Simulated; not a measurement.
The numbers below are computed, except where a source is named.
The hassium ion Hs88+, 20 electrons, occupied as [Ar] 4s2 (not the ground configuration).

Level of theory: scalar-relativistic Kohn-Sham, PBE, spin-polarised, spherical densities, finite nucleus; Fermi nuclear charge, rms radius 5.97 fm (estimated from 0.836 A^(1/3) + 0.57 fm) (a radial shooting solver on a logarithmic mesh with Libxc functionals).

Energy parts (hartree):
| part | energy |
|---|---|
| total | -31957.8906 |
| kinetic | 43775.6436 |
| electron-nucleus | -78081.0712 |
| Hartree | 2659.1353 |
| exchange-correlation | -311.5984 |

Orbitals (lengths in bohr, moments of r in powers of bohr; r(max) is where P^2 peaks):
orbital  occ.  eigenvalue (hartree)    r(max)
1s          2             -6712.071  0.005804
2s          2             -1586.233   0.03673
2p          6             -1292.562   0.03333
3s          2             -612.7715    0.1030
3p          6             -530.1306    0.1088
3d          0             -484.4797   0.08831
4s          2             -315.8017    0.2110
4p          0             -283.4291    0.2255
5s          0             -191.7152    0.3618

The highest occupied level is 4s at -8593.4 eV. The configuration is held as typed, so some empty levels lie below it. The electron density at the nucleus is 2.838e+07 e/bohr^3 (large components only). Summed over all electrons, <r^2> = 0.2393 bohr^2, which gives a Langevin (diamagnetic) susceptibility term of -0.19 x 10^-6 cm^3/mol.

Cost: the calculation behind this took 0.14 s of wall time on one thread (processor not recorded).
